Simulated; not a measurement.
Values are calculated unless marked as measured or tabulated.
All-electron atom: Ga II in [Ar] 3d8 4s2 4d2 (not the ground configuration). Code: a radial shooting solver on a logarithmic mesh with Libxc functionals. Model: Dirac Kohn-Sham, B86b exchange with PBE correlation, spin-unpolarised, spherical densities, finite nucleus; open shells fill j = l - 1/2 first; Fermi nuclear charge, rms radius 3.9973 fm.

Unscreened Slater integrals over Kohn-Sham orbitals (hartree). Large and small components are both included. Empty in this configuration: 4d5/2.

integral            value
F0(4d3/2,4d3/2)   0.23994
F2(4d3/2,4d3/2)   0.12222
F0(4d3/2,4s1/2)   0.29898
G2(4d3/2,4s1/2)  0.081715
F0(4d3/2,3d5/2)   0.32474
F2(4d3/2,3d5/2)  0.040038
G2(4d3/2,3d5/2)  0.014140
G4(4d3/2,3d5/2)  0.010200
F0(4d3/2,3d3/2)   0.32484
F2(4d3/2,3d3/2)  0.039839
G0(4d3/2,3d3/2)  0.014245
G2(4d3/2,3d3/2)  0.014158
F0(4d3/2,4d5/2)   0.23957
F2(4d3/2,4d5/2)   0.12205
G2(4d3/2,4d5/2)   0.12204
G4(4d3/2,4d5/2)  0.079367
F0(4s1/2,4s1/2)   0.47582
F0(4s1/2,3d5/2)   0.60316
G2(4s1/2,3d5/2)  0.058983
F0(4s1/2,3d3/2)   0.60354
G2(4s1/2,3d3/2)  0.058375
F0(4s1/2,4d5/2)   0.29817
G2(4s1/2,4d5/2)  0.080823
F0(3d5/2,3d5/2)    1.2685
F2(3d5/2,3d5/2)   0.59989
F4(3d5/2,3d5/2)   0.37584
F0(3d5/2,3d3/2)    1.2720
F2(3d5/2,3d3/2)   0.60140
G2(3d5/2,3d3/2)   0.60055
G4(3d5/2,3d3/2)   0.37627
F0(3d5/2,4d5/2)   0.32380
F2(3d5/2,4d5/2)  0.039837
F4(3d5/2,4d5/2)  0.015534
G0(3d5/2,4d5/2)  0.014258
G2(3d5/2,4d5/2)  0.014181
G4(3d5/2,4d5/2)  0.010217
F0(3d3/2,3d3/2)    1.2755
F2(3d3/2,3d3/2)   0.60295
F0(3d3/2,4d5/2)   0.32390
F2(3d3/2,4d5/2)  0.039640
G2(3d3/2,4d5/2)  0.014155
G4(3d3/2,4d5/2)  0.010188
F0(4d5/2,4d5/2)   0.23920
F2(4d5/2,4d5/2)   0.12188
F4(4d5/2,4d5/2)  0.079268

The run behind this took 0.1 s of wall time on one thread of Arm Neoverse V2. The host was shared with other jobs, which can slow a run.
